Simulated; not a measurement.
Results of a calculation; reference values are marked as such.
All-electron atom: Fm IV in [Rn] 5f11. Code: a radial shooting solver on a logarithmic mesh with Libxc functionals. Model: scalar-relativistic Kohn-Sham, PBE, spin-unpolarised, spherical densities, finite nucleus; Fermi nuclear charge, rms radius 5.89 fm (estimated from 0.836 A^(1/3) + 0.57 fm).

Local quantities along the radius. ELF = 1/(1 + alpha^2) is the electron localisation function; alpha = (tau - tau_W)/tau_unif compares the Pauli kinetic energy density with that of the uniform gas. tau is taken from the large components.

```
   r/bohr * ELF (the largest magnitude, 1, reaches the edge; | marks zero)
0.0007774 |                                                      *
 0.001037 |                                                      *
 0.001394 |                                                      *
 0.001859 |                                                      *
   0.0025 |                                                      *
 0.003334 |                                                      *
 0.004483 |                                                      *
 0.005979 |                                                    *
 0.008039 |                                                *
  0.01072 |                                    *
   0.0143 |                    *
  0.01923 |                   *
  0.02564 |                               *
  0.03448 |                                        *
  0.04598 |                                   *
  0.06182 |                   *
  0.08245 |                         *
   0.1109 |                                      *
   0.1479 |                         *
   0.1988 |                    *
   0.2651 |                                      *
   0.3565 |                             *
   0.4754 |                *
   0.6392 |                                  *
   0.8526 |                           *
    1.146 |                        *
    1.529 |                             *
    2.055 |                    *
    2.741 |    *
    3.686 *
    4.916 *
```

On this mesh the ELF has minima near r = 0.017, 0.071, 0.17, 0.48, 0.98 bohr, which separate the shells, and maxima near 0.034 (0.75), 0.11 (0.70), 0.27 (0.70), 0.64 (0.63), 1.5 (0.54).

Cost: the calculation behind this took 0.23 s (wall time) on one thread (processor not recorded).
